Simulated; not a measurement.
# Reading a saddle point

A first-order saddle point of SnPH6Br, closed shell, PBE0-D4/def2-TZVP, with one imaginary mode of 602i cm⁻¹:

Sn1  (-0.765, 0.013, -1.096)
Br2  (2.571, 0.051, -0.635)
H3  (-0.295, -1.437, -1.820)
H4  (-2.463, -0.001, -0.819)
H5  (-0.320, 1.475, -1.813)
H6  (1.511, 0.579, 0.977)
P7  (0.141, 0.069, 1.266)
H8  (-0.751, 0.508, 2.281)
H9  (0.371, -1.258, 1.659)
(Å)

Program: an electronic-structure code. Basis: def2-TZVPP and def2-QZVPP. Cores are frozen in the correlated methods. Filled d shells of the heavier atoms are correlated. Core potentials replace the inner electrons of the atoms past krypton. The def2 sets are not built for correlating such inner shells, so the correlated values are less sure here. Extrapolation: Hartree–Fock as exp(−7.88 √X), correlation as X^−2.97.

Problem. Which contacts change along the imaginary mode, and what lies on either side? (A judgement: the text doesn't fix the answer.)

Solution. The calculation gives: The step is SnH₃Br ([Br][SnH3]) + PH₃ → SnPH₅ ([PH2][SnH3]) + HBr, with the molecules in contact on both sides. Shortening one way: Sn1–P7, Br2–H6; lengthening the same way: Sn1–Br2, H6–P7.
```csv
pair,one side (Å),saddle (Å),other side (Å)
Sn1–P7,3.83,2.53,2.51
Br2–H6,3.70,2.00,1.45
Sn1–Br2,2.49,3.37,5.68
H6–P7,1.42,1.49,2.37
```

Problem. Which side is lower, and how far does the saddle lie above each? (Judge from chemistry; the value comes from the calculation.)

Solution. Computed: The side with Sn1–Br2, H6–P7 short is lower by 16.74 kcal/mol; the saddle lies 32.63 kcal/mol above it and 15.89 kcal/mol above the other (CCSD(T) at an estimated basis limit (MP2 extrapolated from triple and quadruple zeta, plus CCSD(T) − MP2 in triple zeta); electronic energies).

T1 diagnostic: at most 0.013.

Labels in which every atom is bracketed show which atoms are joined, not bond orders.

For scale, one of the runs: CCSD(T)/def2-TZVPP, 224 basis functions, launched by `dft run in.yaml --threads 8 --pin off --events-out ev --progress --plain --max-ram 19148MiB`. The run took 40 s on 8 CPU threads of an Intel Xeon 6975P-C (shared host), with 4.2 GiB of host memory at its peak.
